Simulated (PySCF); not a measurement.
**Assigning NMR signals**

Structure with atom numbers: `[CH3:1][c:2]1[cH:3][c:4]([OH:5])[cH:6][c:7]([O:8][SiH3:9])[cH:10]1`. Each H is labelled by its parent atom.

- PBE0/pcSseg-1 with gauge-including orbitals
- GFN2-xTB geometry
- code: PySCF
- relativity neglected, one conformer, averaged over atoms made equivalent by symmetry, fast rotation or ring inversion, no solvent

Chemical shifts δ = σref − σ; TMS for ¹³C, ¹H, all at this level.

(1) Assign these signals to the numbered atoms. ¹³C{¹H} NMR (computed): δ 164.3 (C), 162.7 (C), 147.4 (C), 117.6 (CH), 112.7 (CH), 100.5 (CH), 23.9 (CH3).

(2) Assign these signals to the numbered atoms. ¹H NMR (400 MHz, computed): δ 6.66 (s, 1H), 6.60 (s, 1H), 5.73 (s, 1H), 5.11 (s, 3H), 4.14 (br s, 1H), 2.40 (s, 3H).

Answers

(1) 
| δ (ppm) | atoms | environment | reason |
| --- | --- | --- | --- |
| 164.3 | C4 | aromatic carbon bearing oxygen | the electronegative substituent deshields the carbon that carries it |
| 162.7 | C7 | aromatic carbon bearing oxygen | – |
| 147.4 | C2 | substituted aromatic carbon | – |
| 117.6 | C10 | aromatic CH | it is ortho or para to a lone-pair donor and shielded by resonance |
| 112.7 | C3 | aromatic CH | – |
| 100.5 | C6 | aromatic CH | – |
| 23.9 | C1 | methyl carbon on an aromatic ring | a saturated carbon with 1 carbon neighbour and no heteroatom attached |

C4 and C7 lie closer than the usual error of such a calculation, so a measured spectrum could show them in the other order.

(2) 
| δ (ppm) | atoms | environment | reason |
| --- | --- | --- | --- |
| 6.66 | H(C3) | hydrogen on an aromatic CH | π donation from the O or N substituent shields it against benzene |
| 6.60 | H(C10) | hydrogen on an aromatic CH | – |
| 5.73 | H(C6) | hydrogen on an aromatic CH | – |
| 5.11 | H(Si9) | hydrogen on a silicon bonded to O | – |
| 4.14 | H(O5) | hydrogen on a phenol-type oxygen | labile proton, position sensitive to the medium |
| 2.40 | H(C1) | hydrogen on a methyl carbon on an aromatic ring | benzylic-type position, deshielded by the ring |

H(C3) and H(C10) lie closer than the usual error of such a calculation, so a measured spectrum could show them in the other order.

OH/NH shifts are gas-phase values; hydrogen bonding in solution moves them, usually downfield. Shifts are as computed. Against solution values, carbons near 30 ppm lie about +3 ppm off and those near 130 ppm about +5 ppm. Of 1309 compounds with measured shifts, 239 miss one by over three times the rms of a fit or turn the order of signals round; such compounds aren't used in these exercises. No couplings were computed; multiplicities are counted from neighbouring protons, with m where these are inequivalent, close in shift, in a saturated or five-membered ring or joined by F or P, and br s for small geminal =CH2 splittings.

The PBE0/pcSseg-1 NMR shielding run behind this (20 atoms in its input) needed 50 s of wall time on one thread of Arm Neoverse V1, with a peak memory of 1.1 GiB. The host was shared, so the time is rough.
